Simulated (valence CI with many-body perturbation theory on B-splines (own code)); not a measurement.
# Level structure of Hs⁷⁴⁺

Calculated by configuration interaction combined with many-body perturbation theory (CI+MBPT): six valence electrons over a frozen Dirac-Fock core [Ar] 3d10, radial functions for each j: 9 s, 9 p, 8 d, 6 f, 3 g, 1 h, with the one-electron correlation potential Σ1 (screened to all orders), the two-electron term Σ2, the three-electron term Σ3, Breit, model QED; selected single and double excitations, second order for the rest, scaled by the run's own slope (own B-spline code, finite nucleus).

The last digits are not significant, and no measured levels were compared; by estimate large intervals hold to a few tenths of a per cent, small ones and those within an open d or f shell to about a per cent. Among the levels kept, up to 690 cm⁻¹ of a level comes from second order outside the variational space, and about a tenth of that is noise between levels of different J, which matters for small intervals.

Levels 1 to 43 of 43, with energies above the lowest level, (4s^2 4p1/2^2 4p3/2^2) J=2. "Leading %" is the weight of the configuration and term that name the level; weights of strongly mixed levels are sums over their largest components and can fall short, and the name can then belong to a minority configuration. In the jj column 3d3/2^4 stands for four electrons in 3d with j = 3/2. Lifetimes count E1, E2, E3, M1 and M2 decay at the calculated energies, and are blank where another channel may lead or the interval is too uncertain; long ones can be off by a factor of two.

```tsv
No.	Configuration	Term	J	E (eV)	Leading %	Lifetime	Leading jj	g
1	4s²4p⁴	³P	2	0.0	67		4s^2 4p1/2^2 4p3/2^2 (100 %)	1.324
2	4s²4p⁴	¹S	0	15.2	66	83.7 ms	4s^2 4p1/2^2 4p3/2^2 (100 %)	
3	4s²4p³4d	³D°	2	282.4	33	20.5 ps	4s^2 4p1/2^2 4p3/2 4d3/2 (100 %)	1.045
4	4s²4p³4d	³P°	0	287.7	65	18.6 s	4s^2 4p1/2^2 4p3/2 4d3/2 (100 %)	
5	4s²4p³4d	³D°	1	289.4	36	8.78 ps	4s^2 4p1/2^2 4p3/2 4d3/2 (100 %)	1.078
6	4s²4p³4d	³F°	3	289.7	27	62.9 ps	4s^2 4p1/2^2 4p3/2 4d3/2 (99 %)	1.067
7	4s²4p³4d	³F°	4	425.5	52	67.6 ns	4s^2 4p1/2^2 4p3/2 4d5/2 (100 %)	1.242
8	4s²4p³4d	³D°	2	434.0	34	884 fs	4s^2 4p1/2^2 4p3/2 4d5/2 (99 %)	1.215
9	4s²4p³4d	³D°	3	450.6	47	320 fs	4s^2 4p1/2^2 4p3/2 4d5/2 (99 %)	1.215
10	4s²4p³4d	³D°	1	457.6	32	506 fs	4s^2 4p1/2^2 4p3/2 4d5/2 (99 %)	1.067
11	4s²4p²4d²	³F	2	570.6	41	7.37 ps	4s^2 4p1/2^2 4d3/2^2 (100 %)	0.772
12	4s²4p²4d²	³P	0	586.9	59	5.87 ps	4s^2 4p1/2^2 4d3/2^2 (99 %)	
13	4s²4p²4d²	³F	3	718.9	30	870 fs	4s^2 4p1/2^2 4d3/2 4d5/2 (90 %)	1.065
14	4s²4p²4d²	¹G	4	721.9	20	2.12 ps	4s^2 4p1/2^2 4d3/2 4d5/2 (76 %)	1.033
15	4s²4p²4d²	³F	2	726.1	20	664 fs	4s^2 4p1/2^2 4d3/2 4d5/2 (91 %)	1.130
16	4s²4p²4d²	³P	1	731.3	38	533 fs	4s^2 4p1/2^2 4d3/2 4d5/2 (100 %)	1.496
17	4s²4p³4f	³F	3	746.3	30	487 fs	4s^2 4p1/2^2 4p3/2 4f5/2 (90 %)	0.983
18	4s²4p³4f	³F	2	748.2	18	755 fs	4s^2 4p1/2^2 4p3/2 4f5/2 (73 %)	0.969
19	4s²4p⁴	³P	1	751.5	43	1.30 ps	4s^2 4p1/2^2 4p3/2 4f5/2 (57 %)	0.919
20	4s²4p⁴	³P	1	758.5	57	1.49 ps	4s^2 4p1/2 4p3/2^3 (57 %)	1.052
21	4s²4p³4f	³G	4	761.8	23	323 fs	4s^2 4p1/2^2 4p3/2 4f5/2 (73 %)	1.061
22	4s²4p⁴	¹D	2	765.9	54	2.41 ps	4s^2 4p1/2 4p3/2^3 (80 %)	1.100
23	4s²4p³4f	³G	5	795.4	52	1.27 ps	4s^2 4p1/2^2 4p3/2 4f7/2 (100 %)	1.191
24	4s²4p³4f	³F	3	795.9	33	1.40 ps	4s^2 4p1/2^2 4p3/2 4f7/2 (99 %)	1.142
25	4s²4p³4f	³F	4	797.7	45	1.42 ps	4s^2 4p1/2^2 4p3/2 4f7/2 (90 %)	1.152
26	4s²4p³4f	¹D	2	809.1	28	1.42 ps	4s^2 4p1/2^2 4p3/2 4f7/2 (97 %)	1.041
27	4s²4p²4d²	³F	4	881.2	32	260 fs	4s^2 4p1/2^2 4d5/2^2 (96 %)	1.177
28	4s²4p²4d²	³P	2	885.2	22	274 fs	4s^2 4p1/2^2 4d5/2^2 (98 %)	1.188
29	4s²4p²4d²	³P	0	899.7	62	275 fs	4s^2 4p1/2^2 4d5/2^2 (99 %)	
30	4s4p⁵	³P°	2	963.2	94	105 fs	4s 4p1/2^2 4p3/2^3 (94 %)	1.479
31	4s4p⁵	¹P°	1	984.1	55	55.7 fs	4s 4p1/2^2 4p3/2^3 (86 %)	1.172
32	4s²4p²4d4f	³H°	4	1021.4	38	10.4 ps	4s^2 4p1/2^2 4d3/2 4f5/2 (95 %)	0.833
33	4s²4p³4d	³F°	2	1026.4	13	1.20 ps	4s^2 4p1/2^2 4d3/2 4f5/2 (66 %)	0.889
34	4s²4p³4d	⁵D°	1	1030.2	43	641 fs	4s^2 4p1/2 4p3/2^2 4d3/2 (97 %)	1.018
35	4s²4p³4d	³F°	2	1031.5	27	1.84 ps	4s^2 4p1/2 4p3/2^2 4d3/2 (67 %)	0.964
36	4s²4p³4d	⁵D°	0	1031.6	55	9.64 ps	4s^2 4p1/2 4p3/2^2 4d3/2 (99 %)	
37	4s²4p³4d	³G°	3	1034.3	26	1.53 ps	4s^2 4p1/2 4p3/2^2 4d3/2 (72 %)	0.990
38	4s²4p²4d4f	³G°	3	1042.6	17	345 fs	4s^2 4p1/2^2 4d3/2 4f5/2 (70 %)	0.890
39	4s²4p³4d	³G°	4	1042.9	48	173 ps	4s^2 4p1/2 4p3/2^2 4d3/2 (95 %)	1.028
40	4s²4p²4d4f	³D°	1	1050.2	33	274 fs	4s^2 4p1/2^2 4d3/2 4f5/2 (95 %)	0.906
41	4s²4p³4d	³F°	2	1052.4	69	701 fs	4s^2 4p1/2 4p3/2^2 4d3/2 (99 %)	0.788
42	4s²4p³4d	³D°	3	1066.8	33	35.9 fs	4s^2 4p1/2 4p3/2^2 4d3/2 (97 %)	1.150
43	4s²4p³4d	³D°	2	1070.0	34	28.7 fs	4s^2 4p1/2 4p3/2^2 4d3/2 (95 %)	1.235
```

The ionisation energy to 4s²4p³ ²P°3/2 of the next ion comes out as 5886.6 eV (NIST: 5880 ± 90 eV (theoretical)). All 43 levels together are meant to be complete up to 1072.9 eV.

Run time: the calculation behind this took 12 min on one thread of Intel Xeon at 2.3 GHz. The host was shared with other jobs, which can slow a run.
